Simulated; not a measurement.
C₆H₁₆Si₄⁻, a cluster cut from zinc blende SiC (hydrogen-capped). Charge -1, multiplicity 2. Geometry PBE-D4/def2-SVP; atoms count from 1.

| atom | x (Å) | y (Å) | z (Å) |
| --- | --- | --- | --- |
| C1 | 2.136 | 0.278 | -0.522 |
| C2 | -0.488 | -0.278 | -2.145 |
| C3 | 0.335 | -2.182 | 0.206 |
| C4 | 0.488 | 0.278 | 2.145 |
| C5 | -2.136 | -0.278 | 0.523 |
| C6 | -0.335 | 2.182 | -0.206 |
| Si7 | 0.959 | -1.055 | -1.190 |
| Si8 | 1.107 | 1.324 | 0.685 |
| Si9 | -1.431 | 0.786 | -0.884 |
| Si10 | -0.635 | -1.055 | 1.389 |
| H11 | 2.544 | 0.908 | -1.353 |
| H12 | 3.016 | -0.183 | -0.006 |
| H13 | -0.119 | 0.344 | -3.000 |
| H14 | -1.151 | -1.066 | -2.582 |
| H15 | 1.188 | -2.680 | 0.733 |
| H16 | -0.316 | -2.998 | -0.196 |
| H17 | 1.343 | -0.184 | 2.700 |
| H18 | -0.073 | 0.907 | 2.881 |
| H19 | -2.824 | -1.067 | 0.125 |
| H20 | -2.736 | 0.343 | 1.235 |
| H21 | 0.037 | 2.839 | -1.033 |
| H22 | -0.908 | 2.839 | 0.496 |
| H23 | 1.764 | -1.940 | -2.189 |
| H24 | 2.037 | 2.436 | 1.260 |
| H25 | -2.633 | 1.446 | -1.627 |
| H26 | -1.168 | -1.942 | 2.556 |

Single mean-field runs in def2-TZVP are fitted with def2-universal-jkfit. The highest occupied level of the relaxed charge -1 doublet lies above zero (up to 2.20 eV). By energy differences it is unbound by 1.34 eV (each at its own geometry, against the charge 0 singlet, at PBE0-D4/def2-TZVP) and held by the finite basis.

**Question.** Estimate the Mulliken populations from the PBE0/def2-TZVP orbitals of the program.

**Answer.** 
| atom | charge (e) | spin (α − β) |
| --- | --- | --- |
| C1 | -0.33 | -0.06 |
| C2 | -0.33 | -0.06 |
| C3 | -0.33 | -0.06 |
| C4 | -0.33 | -0.06 |
| C5 | -0.33 | -0.06 |
| C6 | -0.33 | -0.06 |
| Si7 | 0.21 | 0.13 |
| Si8 | 0.21 | 0.13 |
| Si9 | 0.21 | 0.13 |
| Si10 | 0.21 | 0.13 |
| H11 | 0.06 | 0.05 |
| H12 | 0.06 | 0.05 |
| H13 | 0.06 | 0.05 |
| H14 | 0.06 | 0.05 |
| H15 | 0.06 | 0.05 |
| H16 | 0.06 | 0.05 |
| H17 | 0.06 | 0.05 |
| H18 | 0.06 | 0.05 |
| H19 | 0.06 | 0.05 |
| H20 | 0.06 | 0.05 |
| H21 | 0.06 | 0.05 |
| H22 | 0.06 | 0.05 |
| H23 | -0.14 | 0.05 |
| H24 | -0.14 | 0.05 |
| H25 | -0.14 | 0.05 |
| H26 | -0.14 | 0.05 |
Mulliken values depend strongly on the basis.

**Question.** Where does the spin sit?

**Answer.** Summed by element: C -0.35, Si 0.51, H 0.84, of 1 unpaired in all. Largest on single atoms: Si8 0.13, Si9 0.13, Si7 0.13.

**Question.** And the Mayer bond orders between heavy atoms (over 0.3)?

**Answer.** C1–Si7 0.98 (1.90 Å); C1–Si8 0.98 (1.90 Å); C2–Si7 0.98 (1.90 Å); C2–Si9 0.98 (1.90 Å); C3–Si7 0.98 (1.90 Å); C3–Si10 0.98 (1.90 Å); C4–Si8 0.98 (1.90 Å); C4–Si10 0.98 (1.90 Å); C5–Si9 0.98 (1.90 Å); C5–Si10 0.98 (1.90 Å); C6–Si8 0.98 (1.90 Å); C6–Si9 0.98 (1.90 Å).
